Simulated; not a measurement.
The numbers below are computed, except where a source is named.
Species: Lu IV. Configuration: [Xe] 4f14 (the NIST ground configuration).

Code: a radial shooting solver on a logarithmic mesh with Libxc functionals. Model: Dirac Kohn-Sham, PBEsol, spin-unpolarised, spherical densities, point nucleus.

Energy parts (hartree):
part                       energy
total                 -14575.1243
kinetic                16249.5097
electron-nucleus      -36188.1556
Hartree                 5660.4896
exchange-correlation    -296.9680

Orbitals (lengths in bohr, moments of r in powers of bohr; <r^-3> diverges for s and p1/2):
| orbital | occ. | eigenvalue (hartree) | <r^2> | <r^-3> | <r^4> |
|---|---|---|---|---|---|
| 1s1/2 | 2 | -2321.350 | 0.0005122 | - | 7.075e-07 |
| 2s1/2 | 2 | -395.7236 | 0.007863 | - | 0.0001077 |
| 2p1/2 | 2 | -377.7497 | 0.005643 | - | 0.00006537 |
| 2p3/2 | 4 | -336.7019 | 0.006852 | 14140 | 0.00009208 |
| 3s1/2 | 2 | -90.41859 | 0.05162 | - | 0.004029 |
| 3p1/2 | 2 | -82.47158 | 0.04755 | - | 0.003584 |
| 3p3/2 | 4 | -73.71720 | 0.05426 | 3142 | 0.004623 |
| 3d3/2 | 4 | -60.23061 | 0.04237 | 539.5 | 0.003189 |
| 3d5/2 | 6 | -58.31878 | 0.04422 | 465.4 | 0.003448 |
| 4s1/2 | 2 | -18.76980 | 0.2583 | - | 0.09722 |
| 4p1/2 | 2 | -15.53616 | 0.2682 | - | 0.1079 |
| 4p3/2 | 4 | -13.54200 | 0.3055 | 715.4 | 0.1400 |
| 4d3/2 | 4 | -8.22751 | 0.3403 | 106.1 | 0.1893 |
| 4d5/2 | 6 | -7.86360 | 0.3549 | 89.65 | 0.2061 |
| 4f5/2 | 6 | -1.36150 | 0.6579 | 14.35 | 1.197 |
| 4f7/2 | 8 | -1.30529 | 0.6873 | 13.65 | 1.324 |
| 5s1/2 | 2 | -3.21947 | 1.530 | - | 3.471 |
| 5p1/2 | 2 | -2.31778 | 1.911 | - | 5.613 |
| 5p3/2 | 4 | -2.05656 | 2.223 | 92.07 | 7.603 |

The highest occupied level is 4f7/2 at -35.519 eV. For comparison, the ionisation energy in NIST's Atomic Spectra Database is 45.25 eV (semi-empirical). In exact Kohn-Sham theory the highest level is minus the ionisation energy, but local and semilocal functionals leave it too shallow, through self-interaction and a potential that decays too fast; potentials with the right tail come closer. Summed over all electrons, <r^2> = 31.89 bohr^2, which gives a Langevin (diamagnetic) susceptibility term of -25.3 x 10^-6 cm^3/mol.

Timing: the run behind this needed 0.16 s of wall time on one thread (processor not recorded).
